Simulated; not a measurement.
C₂H₃AgOS⁺, that is Ag(CO)(SMe) with one electron fewer. Charge 1, multiplicity 2. Geometry PBE0-D4/def2-SVP, that of the neutral singlet; atoms count from 1.

```xyz
8

Ag   -1.427    0.327   -0.094
C    -2.627    1.943   -0.310
O    -3.281    2.854   -0.431
S    -0.136   -1.568    0.152
C     1.588   -0.965    0.166
H     1.783   -0.283    1.006
H     1.861   -0.465   -0.774
H     2.238   -1.844    0.285
```

In the def2 sets Ag takes a core potential; there is no spin–orbit coupling.

Q: Estimate the Mulliken populations from the PBE0/def2-TZVP orbitals of the program.

A: 
```csv
atom,charge (e),spin (α − β),d electrons
Ag1,0.35,0.01,9.71
C2,0.14,0.00,–
O3,0.11,0.00,–
S4,0.17,0.96,–
C5,-0.37,-0.04,–
H6,0.20,0.03,–
H7,0.20,0.03,–
H8,0.20,0.00,–
```
Mulliken values and Mayer orders depend strongly on the basis.

Q: Where does the spin sit?

A: Summed by element: Ag 0.01, C -0.04, O 0.00, S 0.96, H 0.06, of 1 unpaired in all. Largest on single atoms: S4 0.96, C5 -0.04, H7 0.03.

Q: And the Mayer bond orders between bonded heavy atoms (over 0.3)?

A: Ag1–C2 0.67 (2.02 Å); Ag1–S4 0.84 (2.31 Å); C2–O3 2.51 (1.13 Å); S4–C5 1.01 (1.83 Å).
